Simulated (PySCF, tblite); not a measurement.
Compound: C7H3F3.
Atom-mapped SMILES: `[CH:1]#[C:2]/[CH:3]=[CH:4]/[C:5]#[C:6][C:7]([F:8])([F:9])[F:10]` (hydrogens: H11 on C1; H12 on C3; H13 on C4)

Structure used (GFN2-xTB), in Å, numbered top down from 1:
```
atom  x, y, z in Å
C1     4.1619   -0.1307    0.5954
C2     3.0059   -0.1334    0.2648
C3     1.6596   -0.1381   -0.1305
C4     0.6504    0.0940    0.7244
C5    -0.6908    0.0881    0.3245
C6    -1.8482    0.0837   -0.0123
C7    -3.2379    0.0785   -0.4250
F8    -3.3757   -0.1794   -1.7374
F9    -3.8420    1.2590   -0.2010
F10   -3.9614   -0.8497    0.2259
H11    5.1717   -0.1284    0.8807
H12    1.4656   -0.3404   -1.1763
H13    0.8364    0.2974    1.7705
```

Theory: PBE0/pcSseg-1 in PySCF (dipole) on a GFN2-xTB geometry, gas phase.

Take the most abundant isotopes and a rigid rotor. 

Problem. What are A, B and C (MHz)?

Solution. Ia = 101.53, Ib = 1239.14, Ic = 1252.47 u·Å²; 505379 MHz·u·Å²/I gives A = 4977, B = 407.8, C = 403.5 MHz.

Problem. Classify the top.

Solution. A near-prolate asymmetric top: κ = (2 × 407.8 − 4977 − 403.5)/(4977 − 403.5) = -1.00.

Problem. Is it planar, by Δ = Ic − Ia − Ib?

Solution. Not planar: Δ = Ic − Ia − Ib = -88.21 u·Å². For a rigid frame Δ = −2 Σ m c², so Σ m c² = 44.10 u·Å² lies off the ab plane: 0.00 from hydrogen and 44.10 from heavier atoms. The atom farthest from that plane is 1.08 Å away.

Problem. Give the other two planar moments, Paa and Pbb, and the rms extents of the mass along the axes.

Solution. Paa = Σ m a² = (Ib + Ic − Ia)/2 = 1195.03 and Pbb = Σ m b² = (Ia + Ic − Ib)/2 = 57.43 u·Å². With the mass M = 144.02 u, the rms extents √(P/M) along a, b and c are 2.88, 0.63, 0.55 Å.

Problem. Which types of transition are allowed, and where do some lines up to J = 5 fall?

Solution. The dipole components are |μa| = 3.55 D, |μb| = 0.28 D, |μc| = 0.00 D; the mirror of this Cs structure is the ab plane, so μc vanishes by symmetry and there are no c-type lines. The squared components, which scale the intensities, stand as 1.00 : 0.01 (a : b). Some lines, for components of 0.1 D or more:

```
type  branch         J(Ka,Kc)    MHz  lower level (cm⁻¹)
   a       R  2(1,1) ← 1(1,0)   1627               0.180
   a       R  3(1,3) ← 2(1,2)   2428               0.233
   a       R  3(1,2) ← 2(1,1)   2441               0.234
   a       R  4(1,4) ← 3(1,3)   3237               0.314
   a       R  4(2,3) ← 3(2,2)   3245               0.772
   a       R  4(3,2) ← 3(3,1)   3245               1.535
   a       R  4(1,3) ← 3(1,2)   3254               0.315
   a       R  5(0,5) ← 4(0,4)   4057               0.271
   a       R  5(3,2) ← 4(3,1)   4057               1.643
   b       Q  4(1,3) ← 4(0,4)   4593               0.271
   b       R  2(1,2) ← 1(0,1)   6188               0.027
   b       Q  5(2,3) ← 5(1,4)  13683               0.560
   b       Q  3(2,1) ← 3(1,2)  13702               0.315
   b       Q  2(2,0) ← 2(1,1)  13709               0.234
   b       R  3(2,1) ← 2(1,2)  16156               0.233
   b       R  5(2,3) ← 4(1,4)  17794               0.422
   b       Q  5(3,2) ← 5(2,3)  22859               1.016
   b       Q  3(3,1) ← 3(2,2)  22859               0.772
   b       Q  5(3,3) ← 5(2,4)  22859               1.016
   b       R  3(3,1) ← 2(2,0)  25293               0.691
   b       R  3(3,0) ← 2(2,1)  25293               0.691
   b       R  4(3,2) ← 3(2,1)  26104               0.772
   b       Q  5(4,1) ← 5(3,2)  32002               1.778
   b       Q  5(4,2) ← 5(3,3)  32002               1.778
   b       Q  4(4,1) ← 4(3,2)  32002               1.643
```

Problem. Estimate the classical rotational partition function at 50 K, 100 K and 298.15 K.

Solution. Point group Cs, symmetry number σ = 1; q = (√π/σ)·√((kT/h)³/(ABC)), k/h = 20836.6 MHz/K: 65900 at 50 K, 186000 at 100 K, 959000 at 298.15 K.

Its lowest GFN2-xTB frequency is 7 cm⁻¹, too small to tell a flat minimum from a shallow saddle. These are rigid-rotor constants of the computed structure; measured ground-state constants (B0) also hold zero-point vibration.

Wall time with 13 atoms in the input: PBE0/pcSseg-1 NMR shielding in PySCF, 22 s, on one thread of Intel Xeon 6975P-C. Time covers all that its run computed. The hosts were shared, so the times are rough.
